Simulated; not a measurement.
The numbers below are computed, except where a source is named.
The technetium ion Tc3+, configuration [Ar] 3d10 4s2 4p5 4d5 (not the ground configuration).

Level of theory: Dirac Kohn-Sham, LDA (Slater exchange, Perdew-Zunger correlation), spin-unpolarised, spherical densities, point nucleus; open shells are shared between the two j in proportion to 2j + 1 (a radial shooting solver on a logarithmic mesh with Libxc functionals).

Energy parts (hartree):
part                        energy
total                  -4278.51880
kinetic                 4443.18979
electron-nucleus      -10295.35438
Hartree                 1696.67430
exchange-correlation    -123.02852

Orbitals (lengths in bohr, moments of r in powers of bohr; <r^-3> diverges for s and p1/2):
orbital     occ.  eigenvalue (hartree)  <r^-3>
1s1/2          2             -766.7812       -
2s1/2          2             -110.4725       -
2p1/2          2             -102.0404       -
2p3/2          4             -97.70075    2591
3s1/2          2             -20.24865       -
3p1/2          2             -17.00426       -
3p3/2          4             -16.27759   439.8
3d3/2          4             -10.51359   65.04
3d5/2          6             -10.37370   61.85
4s1/2          2              -3.87607       -
4p1/2    1.66667              -2.91044       -
4p3/2    3.33333              -2.79597   69.44
4d3/2          2              -1.34909   6.381
4d5/2          3              -1.33568   6.042

The highest occupied level is 4d5/2 at -36.346 eV. Summed over all electrons, <r^2> = 26.87 bohr^2, which gives a Langevin (diamagnetic) susceptibility term of -21.3 x 10^-6 cm^3/mol.

Timing: the run behind this took 0.11 s (wall time) on one thread (processor not recorded).
